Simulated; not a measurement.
Consider the ligand exchange at a B–C bond: `FBCF` + `OCF` → `FBOCF` + fluoromethane.

Computed with an electronic-structure code on PBE0-D4/def2-TZVP structures; ΔE is electronic, products minus reactants. CCSD(T)/CBS is the MP2 limit (def2-TZVPP, def2-QZVPP) plus CCSD(T) − MP2 in def2-TZVPP, frozen cores. This one scheme is used for every species. Functionals use def2-TZVPP. B3LYP here is the variant with VWN-RPA as its local correlation; programs differ in this. HSE06 is defined as in plane-wave codes. Each species was taken in one conformer, which may not be the lowest.

| level | ΔE (kJ/mol) | difference from CCSD(T)/CBS |
| --- | --- | --- |
| LDA (SPW92) | -136.2 | 5.8 |
| PBE-D4 | -132.3 | 9.7 |
| revPBE-D4 | -131.0 | 11.0 |
| BLYP-D4 | -138.7 | 3.3 |
| r2SCAN-D4 | -140.3 | 1.7 |
| B97M-V | -142.3 | -0.3 |
| B3LYP-D4 | -141.6 | 0.4 |
| r2SCANh-D4 | -141.1 | 0.9 |
| HSE06-D4 | -136.1 | 5.9 |
| BHLYP-D4 | -146.6 | -4.6 |
| CAM-B3LYP-D4 | -143.5 | -1.5 |
| ωB97M-V | -139.4 | 2.6 |
| B2PLYP | -143.8 | -1.8 |
| PBE-QIDH | -141.9 | 0.1 |
| PBE | -131.7 | 10.3 |
| BLYP | -137.8 | 4.2 |
| r2SCAN | -140.0 | 2.0 |
| PBE0 | -135.5 | 6.5 |
| B3LYP | -140.9 | 1.1 |
| r2SCANh | -140.8 | 1.2 |
| r2SCAN0 | -142.0 | 0.0 |
| HSE06 | -135.6 | 6.4 |
| BHLYP | -145.9 | -3.9 |
| CAM-B3LYP | -143.0 | -1.0 |
| LC-ωPBE | -135.7 | 6.3 |
| RPA@PBE/def2-TZVPP | -143.0 | -1.0 |
| HF/def2-SVP | -154.8 | -12.8 |
| CCSD/def2-SVP | -153.6 | -11.6 |
| CCSD(T)/def2-SVP | -154.4 | -12.4 |
| HF/def2-TZVPP | -151.4 | -9.4 |
| MP2/def2-TZVPP | -146.3 | -4.3 |
| SCS-MP2/def2-TZVPP | -146.8 | -4.8 |
| CCSD/def2-TZVPP | -144.2 | -2.2 |
| CCSD(T)/def2-TZVPP | -144.1 | -2.1 |
| HF/def2-QZVPP | -152.2 | -10.2 |
| MP2/def2-QZVPP | -145.4 | -3.4 |
| SCS-MP2/def2-QZVPP | -145.9 | -3.9 |
| HF/CBS(def2) | -152.4 | -10.4 |
| MP2/CBS(def2) | -144.2 | -2.2 |
| CCSD/CBS(def2) | -142.1 | -0.1 |
| CCSD(T)/CBS | -142.0 | 0 |

Largest T1 diagnostic among the species: 0.013.

Leaving LDA and LC-ωPBE aside and taking each functional with its dispersion term where it has one, the values spread over 15.6 kJ/mol, from BHLYP-D4 to revPBE-D4. LDA lies −4.4 kJ/mol from PBE without D4. At CCSD(T), def2-SVP lies −12.4 kJ/mol from the extrapolated value and def2-TZVPP −2.1 kJ/mol.

CCSD(T)/CBS has its own doubt, a few kJ/mol and more with outer-core shells, so smaller differences from it don't rank the levels.

Wall-clock times of runs on species here (5 to 8 atoms): HSE06-D4/def2-TZVPP single point (2 runs), 0.65 to 1 s each; PBE-D4/def2-TZVPP single point (4 runs), 0.7 to 4.2 s each; CAM-B3LYP-D4/def2-TZVPP single point (4 runs), 0.65 to 5.5 s each; LC-wPBE/def2-TZVPP single point (2 runs), 1.8 to 4.2 s each; MP2/def2-QZVPP single point (3 runs), 4.3 to 30 s each; PBE0-D4/def2-TZVP vibrational analysis (4 runs), 7.5 s to 2.9 min each. They ran on 2 threads of Arm Neoverse N1 or Arm Neoverse V1 (where recorded). Some hosts were shared, and the program was a development build.
